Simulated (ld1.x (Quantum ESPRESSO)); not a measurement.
# aluminium (Al): PAW pseudisation with PBE, scalar-relativistic reference atom.

```json
{"Element": "aluminium", "Generator": "ld1.x (Quantum ESPRESSO) 7.5", "Type": "PAW", "Functional": "PBE", "Relativity": "scalar-relativistic", "Frozen core": "[Ne]", "Valence charge": "3", "Reference configuration": "3s2 3p0 (charge +1)", "Partial waves": "3s (bound): rcut 1.60, rcutus 2.10 bohr; 3s channel at 1.75 Ry: rcut 1.60, rcutus 2.10 bohr; 3p (bound, empty): rcut 1.80, rcutus 2.15 bohr; 3p channel at -0.25 Ry: rcut 1.80, rcutus 2.15 bohr; 3d channel at 0.1 Ry: rcut 1.40, rcutus 1.90 bohr; 3d channel at 1.25 Ry: rcut 1.40, rcutus 1.90 bohr", "Local potential": "all-electron potential smoothed inside 1.55 bohr (lloc = -1)", "Core correction": "a·sin(br)/r model core, default radius (ld1.x builds one for every PAW set, though the input has nlcc=.false.)", "Augmentation charge": "PSQ, inside the norm-conserving radii"}
```

All-electron outer shells of the reference configuration (PBE, scalar-relativistic, ld1.x):

```csv
shell,level (eV),outermost node (bohr),outermost maximum (bohr)
3s,-14.81,0.80,2.01
3p,-9.05,0.81,2.39
```

Does this generation succeed?

No. ld1.x (Quantum ESPRESSO) 7.5 stopped with "find_q: problem finding q": no Bessel wave vectors were found for the pseudised augmentation function at its matching radius.

The calculation behind this lasted 0.11 s of wall time on one thread (processor not recorded).
